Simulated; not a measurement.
The numbers below are computed, except where a source is named.
Os2+, 74 electrons, occupied as [Kr] 4d10 4f14 5s1.75 5p6 5d6 6p0.25 (fractional occupations, a model configuration).

Code: a radial shooting solver on a logarithmic mesh with Libxc functionals. Model: scalar-relativistic Kohn-Sham, PBE, spin-polarised, spherical densities, finite nucleus; open shells are filled with parallel spins first (spin-orbit coupling, left out, can overturn this in heavy ions); Fermi nuclear charge, rms radius 5.4126 fm.

Energy parts (hartree):
part                       energy
total                 -17248.9927
kinetic                19110.1283
electron-nucleus      -42690.8792
Hartree                 6669.4569
exchange-correlation    -337.6987

Orbitals (lengths in bohr, moments of r in powers of bohr; <r^-3> diverges for s and p1/2):
orbital  occ.  eigenvalue (hartree)  <r^-3>
1s up       1             -2714.509       -
1s down     1             -2714.508       -
2s up       1             -473.3763       -
2s down     1             -473.3666       -
2p up       3             -412.3982   21900
2p down     3             -412.3902   21900
3s up       1             -110.7049       -
3s down     1             -110.7010       -
3p up       3             -92.79111    4934
3p down     3             -92.78684    4934
3d up       5             -72.74865   625.9
3d down     5             -72.74160   625.9
4s up       1             -23.92332       -
4s down     1             -23.91337       -
4p up       3             -18.04531    1162
4p down     3             -18.03577    1162
4d up       5             -10.73904   127.3
4d down     5             -10.72763   127.3
4f up       7              -2.62342   22.90
4f down     7              -2.60397   23.04
5s up       1              -4.09252       -
5s down  0.75              -4.01207       -
5p up       3              -2.60128   179.5
5p down     3              -2.50199   183.8
5d up       5              -0.93108   10.57
5d down     1              -0.81955   10.49
6p up    0.25              -0.54175   20.62
6p down     0              -0.48551   18.16

The highest occupied level is 6p up at -14.742 eV. The spin density at the nucleus is 254.0 e/bohr^3 (1s 0.7, 2s -1.6, 3s 0.3, 4s 2.2, 5s 252.5). Summed over all electrons, <r^2> = 44.23 bohr^2, which gives a Langevin (diamagnetic) susceptibility term of -35 x 10^-6 cm^3/mol. The electron density at the nucleus is 1.789e+06 e/bohr^3 (large components only). Spin moment in Bohr magnetons: 4.5. The density falls to 0.001 e/bohr^3 at r = 3.79 bohr.

Time and hardware: the run behind this took 0.41 s of wall time on one thread (processor not recorded).
